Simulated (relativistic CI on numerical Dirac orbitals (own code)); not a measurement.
## Level scheme of Pu⁸⁴⁺

Computed by Dirac-Coulomb-Breit CI, orbitals from a KLI potential per configuration, model QED (radiative potential, 1s self-energy scaled to tabulated hydrogen-like ionisation energies), unscaled Slater integrals (own radial code, finite nucleus).

Configuration list (outside the closed core 1s2): 2s2.2p6, 2s2.2p5.3s, 2s2.2p5.3p, 2s2.2p5.3d, 2s.2p6.3s, 2s.2p6.3p, 2s.2p6.3d, 2s2.2p5.4s, 2s2.2p5.4p, 2s2.2p5.4d, 2s2.2p5.4f, 2s2.2p4.3s2, 2s2.2p4.3s.3p, 2s2.2p5.5s, 2s2.2p4.3s.3d, 2s2.2p5.5p, 2s2.2p4.3p2, 2s2.2p5.5d, 2s2.2p5.5f, 2s2.2p5.5g, 2s.2p6.4s, 2s2.2p4.3p.3d, 2s.2p6.4p, 2s.2p5.3s2, 2s2.2p4.3d2, 2s.2p6.4d, 2s.2p6.4f, 2s.2p5.3s.3p, 2s.2p5.3s.3d, 2s.2p5.3p2, 2s.2p6.5s, 2s.2p5.3p.3d, 2s.2p6.5p, 2s.2p6.5d, 2s.2p6.5f, 2s.2p6.5g. Levels of other configurations are missing.

| No. | Configuration | Term | J | E (10³ cm⁻¹) | % | Next component (%) | jj configuration (%) |
| --- | --- | --- | --- | --- | --- | --- | --- |
| 1 | 2s2.2p6 | 1S | 0 | 0 | 100 |  | closed (100) |
| 2 | 2s2.2p5.3s | 3P° | 2 | 108027 | 100 |  | 2p3/2^3 3s (100) |
| 3 | 2s2.2p5.3s | 1P° | 1 | 108127 | 66 | 33 3P° | 2p3/2^3 3s (100) |
| 4 | 2s2.2p5.3p | 3P | 1 | 109825 | 50 | 30 3S | 2p3/2^3 3p1/2 (100) |
| 5 | 2s2.2p5.3p | 3D | 2 | 109826 | 50 | 33 1D | 2p3/2^3 3p1/2 (100) |
| 6 | 2s2.2p5.3p | 3D | 3 | 119640 | 100 |  | 2p3/2^3 3p3/2 (100) |
| 7 | 2s2.2p5.3p | 1P | 1 | 119651 | 56 | 37 3S | 2p3/2^3 3p3/2 (100) |
| 8 | 2s2.2p5.3p | 3P | 2 | 119794 | 67 | 33 1D | 2p3/2^3 3p3/2 (100) |
| 9 | 2s2.2p5.3p | 1S | 0 | 120450 | 65 | 35 3P | 2p3/2^3 3p3/2 (100) |
| 10 | 2s2.2p5.3d | 3P° | 0 | 121391 | 100 |  | 2p3/2^3 3d3/2 (100) |
| 11 | 2s2.2p5.3d | 3F° | 3 | 121466 | 54 | 40 1F° | 2p3/2^3 3d3/2 (100) |
| 12 | 2s2.2p5.3d | 3P° | 1 | 121493 | 60 | 36 3D° | 2p3/2^3 3d3/2 (99) |
| 13 | 2s2.2p5.3d | 3D° | 2 | 121577 | 54 | 19 1D° | 2p3/2^3 3d3/2 (100) |
| 14 | 2s2.2p5.3d | 3F° | 4 | 123532 | 100 |  | 2p3/2^3 3d5/2 (100) |
| 15 | 2s2.2p5.3d | 1D° | 2 | 123623 | 47 | 42 3P° | 2p3/2^3 3d5/2 (100) |
| 16 | 2s2.2p5.3d | 3D° | 3 | 123728 | 71 | 27 1F° | 2p3/2^3 3d5/2 (100) |
| 17 | 2s2.2p5.3d | 1P° | 1 | 124023 | 62 | 24 3P° | 2p3/2^3 3d5/2 (99) |
| 18 | 2s2.2p5.3s | 3P° | 0 | 143112 | 100 |  | 2p1/2 2p3/2^4 3s (100) |
| 19 | 2s2.2p5.3s | 3P° | 1 | 143137 | 66 | 33 1P° | 2p1/2 2p3/2^4 3s (100) |
| 20 | 2s2.2p5.3p | 3D | 1 | 144817 | 74 | 22 1P | 2p1/2 2p3/2^4 3p1/2 (100) |
| 21 | 2s2.2p5.3p | 3P | 0 | 145433 | 65 | 35 1S | 2p1/2 2p3/2^4 3p1/2 (100) |
| 22 | 2s.2p6.3s | 3S | 1 | 148900 | 100 |  | 2s 3s (100) |
| 23 | 2s.2p6.3s | 1S | 0 | 149345 | 100 |  | 2s 3s (100) |
| 24 | 2s.2p6.3p | 3P° | 1 | 150714 | 67 | 33 1P° | 2s 3p1/2 (100) |
| 25 | 2s.2p6.3p | 3P° | 0 | 150734 | 100 |  | 2s 3p1/2 (100) |
| 26 | 2s2.2p5.3p | 3D | 2 | 154771 | 50 | 33 1D | 2p1/2 2p3/2^4 3p3/2 (100) |
| 27 | 2s2.2p5.3p | 3P | 1 | 154783 | 50 | 29 3S | 2p1/2 2p3/2^4 3p3/2 (100) |
| 28 | 2s2.2p5.4s | 3P° | 2 | 156530 | 97 | 2 2s2.2p5.3d 3F° | 2p3/2^3 4s (97) |
| 29 | 2s2.2p5.4s | 1P° | 1 | 156561 | 65 | 32 3P° | 2p3/2^3 4s (97) |
| 30 | 2s2.2p5.3d | 3F° | 2 | 156571 | 72 | 19 1D° | 2p1/2 2p3/2^4 3d3/2 (97) |
| 31 | 2s2.2p5.3d | 3D° | 1 | 156794 | 48 | 33 1P° | 2p1/2 2p3/2^4 3d3/2 (97) |
| 32 | 2s2.2p5.4p | 3D | 2 | 157264 | 50 | 33 1D | 2p3/2^3 4p1/2 (100) |
| 33 | 2s2.2p5.4p | 3P | 1 | 157267 | 50 | 30 3S | 2p3/2^3 4p1/2 (100) |
| 34 | 2s2.2p5.3d | 3P° | 2 | 158716 | 47 | 36 3D° | 2p1/2 2p3/2^4 3d5/2 (100) |
| 35 | 2s2.2p5.3d | 3F° | 3 | 158743 | 44 | 33 1F° | 2p1/2 2p3/2^4 3d5/2 (100) |
| 36 | 2s.2p6.3p | 3P° | 2 | 160590 | 99 |  | 2s 3p3/2 (99) |
| 37 | 2s.2p6.3p | 1P° | 1 | 160658 | 67 | 33 3P° | 2s 3p3/2 (100) |
| 38 | 2s2.2p5.4p | 3D | 3 | 161292 | 100 |  | 2p3/2^3 4p3/2 (100) |
| 39 | 2s2.2p5.4p | 1P | 1 | 161300 | 56 | 36 3S | 2p3/2^3 4p3/2 (100) |
| 40 | 2s2.2p5.4p | 3P | 2 | 161351 | 67 | 33 1D | 2p3/2^3 4p3/2 (100) |
| 41 | 2s2.2p5.4p | 1S | 0 | 161573 | 66 | 34 3P | 2p3/2^3 4p3/2 (100) |
| 42 | 2s2.2p5.4d | 3P° | 0 | 161959 | 100 |  | 2p3/2^3 4d3/2 (100) |
| 43 | 2s2.2p5.4d | 3F° | 3 | 161985 | 53 | 40 1F° | 2p3/2^3 4d3/2 (100) |
| 44 | 2s2.2p5.4d | 3P° | 1 | 161996 | 59 | 37 3D° | 2p3/2^3 4d3/2 (99) |
| 45 | 2s2.2p5.4d | 3D° | 2 | 162026 | 54 | 19 1D° | 2p3/2^3 4d3/2 (100) |
| 46 | 2s.2p6.3d | 3D | 1 | 162337 | 95 | 5 2s2.2p5.4f 3D | 2s 3d3/2 (95) |
| 47 | 2s.2p6.3d | 3D | 2 | 162399 | 63 | 34 1D | 2s 3d3/2 (97) |
| 48 | 2s2.2p5.4d | 3F° | 4 | 162879 | 100 |  | 2p3/2^3 4d5/2 (100) |
| 49 | 2s2.2p5.4d | 1D° | 2 | 162914 | 47 | 42 3P° | 2p3/2^3 4d5/2 (100) |
| 50 | 2s2.2p5.4d | 3D° | 3 | 162952 | 71 | 27 1F° | 2p3/2^3 4d5/2 (100) |
| 51 | 2s2.2p5.4d | 1P° | 1 | 163059 | 62 | 25 3P° | 2p3/2^3 4d5/2 (99) |
| 52 | 2s2.2p5.4f | 3G | 4 | 163240 | 53 | 44 1G | 2p3/2^3 4f5/2 (100) |
| 53 | 2s2.2p5.4f | 3F | 3 | 163277 | 51 | 23 3G | 2p3/2^3 4f5/2 (100) |
| 54 | 2s2.2p5.4f | 3F | 2 | 163289 | 48 | 41 3D | 2p3/2^3 4f5/2 (97) |
| 55 | 2s2.2p5.4f | 3D | 1 | 163291 | 95 | 5 2s.2p6.3d 3D | 2p3/2^3 4f5/2 (95) |
| 56 | 2s2.2p5.4f | 1D | 2 | 163646 | 58 | 34 3D | 2p3/2^3 4f7/2 (97) |
| 57 | 2s2.2p5.4f | 3G | 5 | 163648 | 100 |  | 2p3/2^3 4f7/2 (100) |
| 58 | 2s2.2p5.4f | 1F | 3 | 163655 | 43 | 39 3D | 2p3/2^3 4f7/2 (97) |
| 59 | 2s2.2p5.4f | 3F | 4 | 163688 | 72 | 23 1G | 2p3/2^3 4f7/2 (100) |
| 60 | 2s.2p6.3d | 3D | 3 | 164499 | 97 | 1 2s2.2p5.4f 3D | 2s 3d5/2 (97) |
| 61 | 2s.2p6.3d | 1D | 2 | 164655 | 62 | 35 3D | 2s 3d5/2 (97) |
| 62 | 2s2.2p5.5s | 3P° | 2 | 177987 | 100 |  | 2p3/2^3 5s (100) |
| 63 | 2s2.2p5.5s | 1P° | 1 | 178002 | 67 | 33 3P° | 2p3/2^3 5s (100) |
| 64 | 2s2.2p5.5p | 3D | 2 | 178350 | 50 | 33 1D | 2p3/2^3 5p1/2 (100) |
| 65 | 2s2.2p5.5p | 3P | 1 | 178351 | 50 | 30 3S | 2p3/2^3 5p1/2 (100) |
| 66 | 2s2.2p5.5p | 3D | 3 | 180373 | 100 |  | 2p3/2^3 5p3/2 (100) |
| 67 | 2s2.2p5.5p | 1P | 1 | 180376 | 56 | 36 3S | 2p3/2^3 5p3/2 (100) |
| 68 | 2s2.2p5.5p | 3P | 2 | 180401 | 67 | 33 1D | 2p3/2^3 5p3/2 (100) |
| 69 | 2s2.2p5.5p | 1S | 0 | 180499 | 66 | 34 3P | 2p3/2^3 5p3/2 (100) |
| 70 | 2s2.2p5.5d | 3P° | 0 | 180699 | 100 |  | 2p3/2^3 5d3/2 (100) |

Energies count from the lowest computed level; ° marks odd parity. Filled j subshells are mostly left out of the jj labels.

The mean weight of the leading LS term, summed over parents, in these 70 levels is 71 %, and that of the leading jj configuration (from the same eigenvectors) 99 %, so the LS labels are nominal.

At this charge energies of transitions that change n are usually good to better than 1 %, and those within a shell (Δn = 0) to a few per cent.

LS names give the leading component of a level, which can be under half, so a name can repeat, a term be missing and a line seem to break the LS rules.

Cost: the calculation behind this needed 2.9 s on one thread (processor not recorded).
